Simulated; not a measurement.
An input meant for Ge(vinyl)Cl3 (C₂H₃Cl₃Ge) (charge 0, singlet).

```yaml
crystal:
  periodic: [true, true, true]
  atoms:
    - {symbol: Ge, position_ang: [-0.254546, 0.229110, -1.173557]}
    - {symbol: C, position_ang: [-0.419613, 0.066322, 0.729255]}
    - {symbol: C, position_ang: [0.583759, -0.383381, 1.484692]}
    - {symbol: H, position_ang: [-1.379867, 0.359716, 1.167623]}
    - {symbol: H, position_ang: [1.545652, -0.677551, 1.052064]}
    - {symbol: H, position_ang: [0.479137, -0.474418, 2.571000]}
    - {symbol: Cl, position_ang: [1.712961, -0.349230, -1.802529]}
    - {symbol: Cl, position_ang: [-0.598093, 2.240108, -1.828717]}
    - {symbol: Cl, position_ang: [-1.669408, -1.010687, -2.199821]}
basis:
  gaussian: {orbitals: def2-SVP, fitting: {mean_field: cc-pVTZ-jkfit}, nuclear_model: gaussian}
magnetization: {spin_polarized: true, initial_magnetization: 0}
hamiltonian: {xc: {name: PBEsol}, dispersion: d3bj}
scf: {lower_state_search: off}
```

```sh
$ dft run in.yaml --threads 2 --pin off --events-out ev --progress --plain --max-ram 32768MiB --backend cpu
```

Q: Predict how the program answers.

A: The program refused the input. The species is marked periodic without a cell.
```
Error: YAML parse error: error: line 2 column 3: crystal: missing field `lattice` (a structure is typed as `lattice` and `atoms`, a molecule's as `atoms` in Å alone, or read from a run's directory, `checkpoint`)
 --> <input>:2:3
1 | crystal:
2 |   periodic: [true, true, true]
3 |   atoms:
4 |     - {symbol: Ge, position_ang: [-0.254546, 0.229110, -1.173557]}
```

Cost: the run behind this (9 atoms in its input) lasted 0.05 s of wall time on 4 threads of Intel Xeon at 2.5 GHz. The host was shared with other jobs. The program was a development build.
